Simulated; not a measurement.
A set of 12 reactions (group exchange), with CCSD(T)/CBS values in kJ/mol:

```
                                                                       reaction      ΔE
                             `[F][InH][SH]` + `CCO` → `C[CH](O)[InH][SH]` + H–F   101.6
                                           `FB(F)Br` + `C=C` → `C=CB(F)F` + HBr    39.4
                                          `CSCB(N)F` + `OF` → `NB(O)F` + `CSCF`  -444.9
                          `[BH2][SnH2][BH]F` + SiH₄ → `F[BH][SnH2][SiH3]` + BH₃   -33.6
   `[SiH3]B(Cl)[SeH]` + `C[O][AlH][NH2]` → `C[O][Al]([NH2])[SiH3]` + `ClB[SeH]`   -19.1
                `BC([SiH3])C#C` + `[CH3][GeH3]` → `B[CH2][GeH3]` + `C#CC[SiH3]`    -2.0
`[AlH2][B]([SiH3])O[SiH3]` + `C[SiH3]` → `C[SiH2][B]([AlH2])[SiH3]` + `O[SiH3]`   115.3
                `C[CH2][AlH][TeH]` + `C=CCBr` → `C=CC[TeH]` + `C[CH2][AlH][Br]`   -62.9
                     `N[SiH2][CH2][GeH3]` + CH₃SH → `S[CH2][GeH3]` + `C[SiH2]N`     8.8
              `N[SiH2][CH2][GeH3]` + `O=COCO` → `O[SiH2][CH2][GeH3]` + `NCOC=O`   -48.8
                            `O/C=C/[SiH2]O` + SiH₄ → `O/C=C/[SiH2][SiH3]` + H₂O    93.6
                                    `O[Si](O)(F)F` + CH₄ → `C[Si](O)(O)F` + H–F   146.3
```

Program: an electronic-structure code. Geometries: PBE0-D4/def2-TZVP. ΔE: electronic, gas phase. CBS: MP2 limit from def2 TZ/QZ plus the TZ coupled-cluster correction, frozen cores. This one scheme is used for every species. Double bonds are as drawn, so ΔE can hold a change between cis and trans. Functionals use def2-TZVPP. B3LYP here is the variant with VWN-RPA as its local correlation; programs differ in this. Elements past krypton have def2 core potentials. For Br, Ge, In, Se, Sn, Te outer-core shells are correlated without core-valence functions, which leaves a few kJ/mol of doubt a bond. Scalar relativity is left out up to krypton. One conformer a species, not always the lowest.

**Question.** Give the mean, mean absolute and largest difference (level minus CCSD(T)/CBS, kJ/mol) for: r2SCAN-D4, PBE0-D4, ωB97X-V, ωB97M-V, B2PLYP, r2SCAN, PBE0, B3LYP, HF/def2-TZVPP, MP2/def2-TZVPP, SCS-MP2/def2-TZVPP, HF/def2-QZVPP, MP2/CBS(def2), CCSD/CBS(def2). (Estimate.)

**Answer.** The program gave:
| level | mean | mean absolute | largest |
| --- | --- | --- | --- |
| r2SCAN-D4 | 2.0 | 2.8 | 9.4 |
| PBE0-D4 | -0.9 | 4.4 | -12.7 |
| ωB97X-V | 2.8 | 3.5 | 15.6 |
| ωB97M-V | 2.9 | 3.2 | 9.0 |
| B2PLYP | 2.7 | 4.4 | 14.0 |
| r2SCAN | 2.2 | 3.0 | 11.7 |
| PBE0 | -0.3 | 3.8 | -9.8 |
| B3LYP | 3.0 | 5.6 | 20.5 |
| HF/def2-TZVPP | 3.6 | 14.1 | -45.6 |
| MP2/def2-TZVPP | 0.2 | 3.7 | -12.6 |
| SCS-MP2/def2-TZVPP | 2.5 | 3.8 | 14.7 |
| HF/def2-QZVPP | 3.8 | 14.9 | -48.2 |
| MP2/CBS(def2) | -1.3 | 4.2 | -18.1 |
| CCSD/CBS(def2) | -0.3 | 2.3 | -8.8 |

The largest T1 diagnostic in the set is 0.016, for `[F][InH][SH]` (customary mark 0.02).

CCSD(T)/CBS is a level of theory with its own doubt, and the functionals carry their triple-zeta basis error, so these figures describe this set and don't rank the functionals.

Wall-clock times of runs on species here (2 to 15 atoms): PBE0-D4/def2-TZVPP single point (45 runs), 0.15 to 6.5 s each on 2 to 4 threads, plus one NVIDIA H100 GPU for 2 of the runs; B97M-V/def2-TZVPP single point (35 runs), 0.45 to 17 s each on 2 to 4 threads; CCSD(T)/def2-QZVPP single point (12 runs), 0.75 to 30 s each on 2 to 4 threads, plus one NVIDIA H100 GPU for 4 of the runs; wB97M-V/def2-TZVPP single point (45 runs), 0.55 to 25 s each on 2 to 4 threads, plus one NVIDIA H100 GPU for 2 of the runs; PBE0-D4/def2-TZVP relaxation (45 runs), 0.76 s to 2 min each on 2 to 4 threads, plus one NVIDIA H100 GPU for 3 of the runs; PBE0-D4/def2-TZVP vibrational analysis (34 runs), 0.8 s to 4.9 min each on 2 to 4 threads, plus one NVIDIA H100 GPU for one of the runs. They ran on various AMD EPYC, Arm Neoverse and Intel Xeon processors (where recorded). Some hosts and some GPUs were shared with other jobs. The program was a development build.
